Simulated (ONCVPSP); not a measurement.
## Before and after: ONCV potential for U (Z = 92)

uranium, optimised norm-conserving Vanderbilt (ONCV), made with ONCVPSP 4.0.1 (PBE, fully relativistic). Core [Xe] 4f14 5d10, reference 5f3 6s2 6p6 6d2 7s1. Waves: 6s+7s: rc 2.25 bohr, ncon 5, nbas 10, qcut 5.2 1/bohr, 2 projectors; 6p: rc 2.55 bohr, ncon 4, nbas 8, qcut 4.7 1/bohr, 3 projectors, debl 2.7 Ha; 6d: rc 2.75 bohr, ncon 4, nbas 7, qcut 3.2 1/bohr, 1 projector; 5f: rc 1.90 bohr, ncon 4, nbas 8, qcut 8.5 1/bohr, 3 projectors, debl 1.8 Ha. Local part: polynomial inside 1.20 bohr (lpopt 5, dvloc0 2 Ha). Core correction: Teter function, fcfact 2.5, rcfact 1.

Open shells are filled in proportion to 2j + 1.

Change: core correction Teter function, fcfact 2.5, rcfact 1.52.

Cutoffs: the cutoffs (Ha) at which the residual kinetic energy of the hardest occupied pseudo-wave falls to 1 and 0.1 mHa per electron; they do not see the model core or the augmentation charge, which bear on the density cutoff. Errors are all-electron minus pseudo energies relative to the spin-unpolarised reference configuration.

Task: How do hardness, ghosts and transferability respond?

Result: The potential gets neither clearly harder nor softer (30 Ha and 34 Ha → 30 Ha and 34 Ha); both files keep a bound ghost (s); of the 4 tests that both files solve, the error grows in 3 and shrinks in 1 by more than 15 % and 0.3 meV (median size 2.6 → 2.2 meV). A model core, the more so a compact one, raises the density cutoff, which this test does not measure.

```csv
quantity,base,changed
"cutoff, loose",30 Ha,30 Ha
"cutoff, tight",34 Ha,34 Ha
bound ghosts,s,s
GHOST(+) flags under 300 eV,"d5/2 at 9.5 eV, d3/2 at 14.6 eV, p3/2 at 97.5 eV, p1/2 at 133.3 eV","d5/2 at 9.5 eV, d3/2 at 14.6 eV, p3/2 at 97.5 eV, p1/2 at 133.3 eV"
"error for 5f3 6s2 6p6 6d1 7s2, meV [ΔE -1.97 eV]",-4.2,-5.6
"error for 5f3 6s2 6p6 6d1 7s1, meV [ΔE 4.75 eV]",-0.9,-1.9
"error for 5f3 6s2 6p6 6d1 7s0, meV [ΔE 16.80 eV]",+5.8,+2.4
"error for 5f3 6s2 6p6 6d2 7s0, meV [ΔE 6.26 eV]",+0.2,-0.6
s: phases at 2.29 bohr within 0.05 rad from the reference energy up to (Ha; the scan ends near 5),to the end of the scan,to the end of the scan
p3/2: phases at 2.58 bohr within 0.05 rad from the reference energy up to (Ha; the scan ends near 5),to the end of the scan,to the end of the scan
p1/2: phases at 2.58 bohr within 0.05 rad from the reference energy up to (Ha; the scan ends near 5),4.9,4.9
d5/2: phases at 2.79 bohr within 0.05 rad from the reference energy up to (Ha; the scan ends near 5),0.3,0.3
d3/2: phases at 2.79 bohr within 0.05 rad from the reference energy up to (Ha; the scan ends near 5),0.4,0.4
f7/2: phases at 1.93 bohr within 0.05 rad from the reference energy up to (Ha; the scan ends near 5),to the end of the scan,to the end of the scan
f5/2: phases at 1.93 bohr within 0.05 rad from the reference energy up to (Ha; the scan ends near 5),to the end of the scan,to the end of the scan
"rms error of d²Exc/dni dnj with the model core, mHa",5.85,3.46
```

 A true bound ghost makes a file unfit for plane-wave use even where its test errors are small: the radial tests pick states by their node count and pass the ghost by.

The phases are scanned on a grid, which can step over a narrow ghost, so a range of agreement may be shorter than given.

Cost: of two timed runs behind this, the shorter needed 22 s of wall time and the longer 24 s, on one thread (processor not recorded).
